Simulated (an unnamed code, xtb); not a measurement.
System: C5H8Se (charge 0, singlet). SMILES: C=CC[Se]C=C

Atoms: C1, C2, C3, Se4, C5, C6, H7, H8, H9, H10, H11, H12, H13, H14. Bonds: C1-C2, C1-H7, C1-H8, C2-C3, C2-H9, C3-Se4, C3-H10, C3-H11, Se4-C5, C5-C6, C5-H12, C6-H13, C6-H14.

Optimised bond lengths (Å) and angles (degrees) at several levels: GFN1-xTB with xtb; HF/def2-TZVP with the unnamed code; PBE/def2-TZVP with the unnamed code; r2SCAN/def2-TZVP with the unnamed code; B3LYP-D3(BJ)/def2-TZVP with the unnamed code.

```tsv
coordinate	GFN1-xTB	HF/def2-TZVP	PBE/def2-TZVP	r2SCAN/def2-TZVP	B3LYP-D3(BJ)/def2-TZVP
C1-C2	1.325	1.315	1.338	1.330	1.328
C1-H7	1.083	1.076	1.093	1.086	1.084
C1-H8	1.081	1.074	1.091	1.083	1.082
C2-C3	1.486	1.494	1.488	1.484	1.486
C2-H9	1.087	1.077	1.095	1.088	1.086
C3-Se4	1.967	1.967	1.995	1.983	1.991
C3-H10	1.089	1.079	1.097	1.090	1.087
C3-H11	1.089	1.082	1.100	1.093	1.090
C2-C1-H7	122.2	121.8	121.5	121.3	121.5
C2-C1-H8	121.9	121.3	121.5	121.5	121.6
```
